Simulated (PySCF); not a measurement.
# From a computed spectrum to the compound

A species of 5 atoms with charge 1 has these harmonic modes (PBE0, small Gaussian bases with core potentials, PySCF 2.14.0):

```json
{"cm⁻¹": "58", "km/mol": "6.3", "symmetry": "a1"}
{"cm⁻¹": "136", "km/mol": "0.0", "symmetry": "a2"}
{"cm⁻¹": "139", "km/mol": "1.2", "symmetry": "b2"}
{"cm⁻¹": "140", "km/mol": "9.3", "symmetry": "b1"}
{"cm⁻¹": "193", "km/mol": "6.7", "symmetry": "a1"}
{"cm⁻¹": "468", "km/mol": "199.9", "symmetry": "b2"}
{"cm⁻¹": "472", "km/mol": "47.5", "symmetry": "a1"}
{"cm⁻¹": "2055", "km/mol": "1220.5", "symmetry": "b2"}
{"cm⁻¹": "2086", "km/mol": "369.7", "symmetry": "a1"}
```

Q: Which species is it, and in which structure?

A: [Sm(NC)2]+ (singlet in the valence; each metal's 4f electrons, 5 of them, lie in its core potential, out of spins and levels):
```xyz
5

Sm    0.0000    0.0000   -0.3960
N     1.7665    0.0000    0.8264
C     2.7266    0.0000    1.5423
N    -1.7665    0.0000    0.8264
C    -2.7266    0.0000    1.5423
```
Ideal gas at 298.15 K and 1 bar: S = 369.6 J/(mol K), Cp = 84.4 J/(mol K), H − H(0 K) = 20.1 kJ/mol (rigid rotor, harmonic modes, spin degeneracy alone, that of the 4f electrons in the core included; the modes under 60 cm⁻¹ make these uncertain). An lcecp potential fixes the number of 4f electrons, so in runs with it no electron can move into or out of that shell.
 This is one of several that fit.

The PySCF run behind this (5 atoms in its input) needed 25 s on 2 threads of Arm Neoverse V2. The host was shared with other jobs, which can slow a run.
